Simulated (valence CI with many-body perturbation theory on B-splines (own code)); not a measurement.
Results of a calculation; reference values are marked as such.
Ac55+: magnetic and hyperfine properties of the levels

Method: configuration interaction combined with many-body perturbation theory (CI+MBPT): six valence electrons over a frozen Dirac-Fock core [Ar] 3d10, radial functions for each j: 9 s, 9 p, 8 d, 6 f, 3 g, 1 h, with the one-electron correlation potential Σ1, the two-electron term Σ2, the three-electron term Σ3, Breit, model QED; selected CI, second order for the rest, scaled by the run's own slope (own B-spline code, finite nucleus).

The last digits are not significant, and no measured levels were compared; by estimate large intervals hold to a few tenths of a per cent, small ones and those within an open d or f shell to about a per cent. Among the levels kept, up to 630 cm⁻¹ of a level comes from second order outside the variational space, and about a tenth of that is noise between levels of different J, which matters for small intervals.

A/g_I is the dipole constant over the nuclear g factor μ/I (μ in nuclear magnetons, uniformly magnetised nucleus), B/Q the quadrupole constant per barn. Both hold the static response of the core; the bare values leave it out. Large factors of s and p1/2 electrons are usually good to 5 to 10 %; those of open d and f shells near neutrality can be off by tens of per cent, and small factors of p3/2, d and f electrons come from cancelling terms and can be off by a factor of two or in sign, in half-filled shells by more. B is blank for J = 1/2, where it vanishes, and for nearly pure S terms. Energies count from the lowest level. Levels with J = 0 are left out.

Levels are named by their leading jj configuration (3d3/2^4 stands for four electrons in 3d with j = 3/2), which in mixed levels can hold well under half, so a name can repeat and another be missing. Letters in brackets count levels of one name in rising energy.

```tsv
Level	E (eV)	g	A/g_I (MHz)	A/g_I bare	B/Q (MHz/b)	B/Q bare
(4s^2 4p1/2^2 4p3/2^2) J=2	0.00	1.333	118000	114000	16000	15600
(4s^2 4p1/2^2 4p3/2 4d3/2) J=2	208.28	1.046	89900	87800	-3610	-3470
(4s^2 4p1/2^2 4p3/2 4d3/2) J=1	213.12	1.106	83600	81800	-113000	-111000
(4s^2 4p1/2^2 4p3/2 4d3/2) J=3	213.62	1.088	88100	86200	272000	266000
(4s^2 4p1/2 4p3/2^3) J=1	252.90	1.494	-219000	-215000	-125000	-122000
(4s^2 4p1/2 4p3/2^3) J=2	258.53	1.151	458000	445000	-267000	-260000
(4s^2 4p1/2^2 4p3/2 4d5/2) J=4	263.25	1.252	57700	56400	276000	269000
(4s^2 4p1/2^2 4p3/2 4d5/2) J=2	268.33	1.236	41200	41000	-163000	-158000
(4s^2 4p1/2^2 4p3/2 4d5/2) J=3	281.80	1.207	51400	50400	-9280	-8580
(4s^2 4p1/2^2 4p3/2 4d5/2) J=1	286.99	1.056	-51100	-46900	34800	34000
(4s 4p1/2^2 4p3/2^3) J=2	398.05	1.482	1090000	1060000	-245000	-238000
(4s 4p1/2^2 4p3/2^3) J=1	414.36	1.176	-809000	-788000	-97500	-94900
(4s^2 4p1/2^2 4d3/2^2) J=2	420.65	0.765	60400	60700	1660	1630
(4s^2 4p1/2 4p3/2^2 4d3/2) J=2 [a]	455.22	1.032	242000	236000	-126000	-123000
(4s^2 4p1/2 4p3/2^2 4d3/2) J=1 [a]	455.33	1.006	200000	195000	-32600	-32000
(4s^2 4p1/2 4p3/2^2 4d3/2) J=3 [a]	460.31	1.074	233000	227000	1890	2110
(4s^2 4p1/2 4p3/2^2 4d3/2) J=4	465.24	1.048	266000	259000	43400	43100
(4s^2 4p1/2 4p3/2^2 4d3/2) J=2 [b]	472.71	0.807	375000	367000	143000	140000
(4s^2 4p1/2^2 4d3/2 4d5/2) J=3	479.26	1.075	35700	36100	7980	7850
(4s^2 4p1/2^2 4d3/2 4d5/2) J=4	482.91	1.043	40500	40700	96900	95200
(4s^2 4p1/2 4p3/2^2 4d3/2) J=3 [b]	483.64	1.179	13100	12800	29000	28500
(4s^2 4p1/2^2 4d3/2 4d5/2) J=2	484.56	1.148	31400	31800	-26300	-26000
(4s^2 4p1/2 4p3/2^2 4d3/2) J=2 [c]	485.47	1.256	155000	150000	-2150	-2520
(4s^2 4p1/2 4p3/2^2 4d3/2) J=1 [b]	487.39	1.530	316000	305000	19300	18900
(4s^2 4p1/2^2 4d3/2 4d5/2) J=1	487.82	1.513	5400	5750	13300	13200
(4s^2 4p1/2 4p3/2^2 4d3/2) J=1 [c]	496.65	0.856	-307000	-296000	13800	13800
(4s^2 4p1/2^2 4p3/2 4f5/2) J=3	504.20	0.979	34700	34500	-55000	-54200
(4s^2 4p1/2 4p3/2^2 4d5/2) J=3 [a]	508.19	1.309	-113000	-110000	31300	30800
(4s^2 4p1/2 4p3/2^2 4d5/2) J=4 [a]	508.41	1.301	-65800	-63900	82000	80400
(4s^2 4p1/2^2 4p3/2 4f5/2) J=2	508.78	0.927	16200	17100	-159000	-155000
(4s^2 4p1/2^2 4p3/2 4f5/2) J=1	511.20	0.475	-77400	-71800	25200	24200
(4s^2 4p1/2^2 4p3/2 4f5/2) J=4	513.62	1.119	52900	52300	119000	115000
(4s^2 4p1/2 4p3/2^2 4d5/2) J=4 [b]	515.98	1.178	230000	224000	7130	7220
(4s^2 4p1/2 4p3/2^2 4d5/2) J=5	518.02	1.192	206000	201000	50400	49700
(4s^2 4p1/2 4p3/2^2 4d5/2) J=1	518.54	0.913	675000	660000	4950	4860
```

(1) Take the isotope of mass number 227, with I = 3/2, μ = 1.1 μN and Q = 1.74 b. What is the hyperfine structure of (4s^2 4p1/2^2 4p3/2 4d3/2) J=2?

Results:

(1) From the table A = 66000 MHz, B = -6280 MHz. Shifts from the centre of gravity in MHz: F = 1/2: -302000, F = 3/2: -198000, F = 5/2: -29100, F = 7/2: 196000.

The calculation behind this needed 15 min of wall time on one thread of Intel Xeon at 2.3 GHz. The host was shared with other jobs, which can slow a run.
